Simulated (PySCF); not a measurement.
One of the candidates below gave these computed data.

* Rotational structure: rotational constants A, B, C: 1.628, 0.944, 0.602 GHz [GFN2-xTB]
* Dipole: 5.32 D [PBE0/pcSseg-1]
* 1H NMR: chemical shifts (computed TMS as zero) by class: 6.38 (1 H), 2.52 (3 H), 2.51 (3 H) ppm [GIAO PBE0/pcSseg-1]
* 13C NMR: chemical shifts (computed TMS as zero) by class: 165.9 (1 C), 162.9 (1 C), 148.6 (1 C), 146.7 (1 C), 121.0 (1 C), 17.0 (1 C), 15.5 (1 C) ppm [GIAO PBE0/pcSseg-1]
* NMR, other nuclei: isotropic shieldings of nuclei other than C and H, by class: -187 (1 O), 19 (1 O), 529 (1 Cl) ppm [GIAO PBE0/pcSseg-1]

The electronic properties come from PySCF, for the isolated species, density fitting. Levels stand in brackets. One conformer (not necessarily the lowest) at the GFN2-xTB geometry, without solvent, vibrations or thermal averaging. GFN2-xTB frequencies show an imaginary mode (46i cm⁻¹), so this geometry is no minimum at that level. Each NMR value is the plain mean over a class of atoms that symmetry, rotation or inversion makes alike.

Problem. Which candidate is it?
A. `Cc1cc(C)c(C(=O)Cl)o1`
B. `C[P@@](=O)(O)c1ccc(Cl)cc1`
C. `Cc1coc(C(=O)Cl)c1C`
D. `COC(=O)c1ccc(C)o1`

Solution. A. It is `Cc1cc(C)c(C(=O)Cl)o1`. Numbering: `[CH3:1][c:2]1[cH:3][c:4]([CH3:5])[c:6]([C:7](=[O:8])[Cl:9])[o:10]1`. Its formula, C7H7ClO2, gives 4 degrees of unsaturation: 1 ring and 3 π bonds in the structure found (Kekulé form). 7 carbons fall into 7 classes; from least to most shielded: substituted aromatic carbon [C2] (165.9 ppm), acyl halide carbon [C7] (162.9 ppm), substituted aromatic carbon [C4] (148.6 ppm), substituted aromatic carbon [C6] (146.7 ppm), aromatic CH carbon [C3] (121.0 ppm), benzylic-type carbon [C1] (17.0 ppm), benzylic-type carbon [C5] (15.5 ppm). Hydrogen classes from least to most shielded: 1 H on an aromatic CH carbon, C3 (6.38 ppm), 3 H on a benzylic-type carbon, C5 (2.52 ppm, a mean of values up to 0.5 ppm apart in this geometry), 3 H on a benzylic-type carbon, C1 (2.51 ppm). The other shieldings belong to: -187 ppm, carbonyl oxygen [O8]; 19 ppm, furan-type oxygen [O10]; 529 ppm, chlorine bonded to C [Cl9]. The optimised geometry has point group Cs and is an asymmetric top.

The others, at the same levels:
- `Cc1coc(C(=O)Cl)c1C` fails: its computed 13C shifts are 165.3 (1 C), 151.4 (1 C), 147.2 (1 C), 146.4 (1 C), 132.9 (1 C), 11.3 (1 C), 10.5 (1 C) ppm, 1H shifts are 7.46 (1 H), 2.64 (3 H), 2.17 (3 H) ppm and rotational constant A is 2.342 GHz (against 1.628 GHz).
- `COC(=O)c1ccc(C)o1` fails: it has 8 hydrogens where the 1H data count 7; its computed 13C shifts are 165.2 (1 C), 161.9 (1 C), 150.7 (1 C), 129.0 (1 C), 116.1 (1 C), 53.2 (1 C), 16.8 (1 C) ppm, 1H shifts are 7.55 (1 H), 6.41 (1 H), 4.01 (3 H), 2.46 (3 H) ppm and rotational constant A is 3.190 GHz (against 1.628 GHz).
- `C[P@@](=O)(O)c1ccc(Cl)cc1` fails: it has 8 hydrogens where the 1H data count 7; its computed 13C shifts are 150.1 (1 C), 139.2 (1 C), 137.2 (2 C), 134.4 (2 C), 21.5 (1 C) ppm, 1H shifts are 7.97 (2 H), 7.68 (2 H), 2.67 (1 H), 1.50 (3 H) ppm and rotational constant A is 2.402 GHz (against 1.628 GHz).

Each candidate is one conformer, not necessarily the lowest. The conformers computed, where there is a choice (atom-mapped SMILES and torsion angles):
- `[CH3:1][c:2]1[cH:3][c:4]([CH3:5])[c:6]([C:7](=[O:8])[Cl:9])[o:10]1`: C4–C6–C7–O8 0°
- `[CH3:1][c:2]1[cH:3][o:4][c:5]([C:6](=[O:7])[Cl:8])[c:9]1[CH3:10]`: O4–C5–C6–O7 180°
- `[CH3:1][O:2][C:3](=[O:4])[c:5]1[cH:6][cH:7][c:8]([CH3:9])[o:10]1`: C1–O2–C3–O4 0°, O2–C3–C5–C6 180°
- `[CH3:1][P@@:2](=[O:3])([OH:4])[c:5]1[cH:6][cH:7][c:8]([Cl:9])[cH:10][cH:11]1`: C1–P2–C5–C6 115°, H–O4–P2–C1 -138°

Timing: 4 timed runs behind this (PBE0/pcSseg-1 NMR shielding; inputs of 17 to 19 atoms) took 44 s to 2.5 min of wall time each, on one thread of Arm Neoverse V1 (where recorded). Some hosts were shared, so the times are rough.
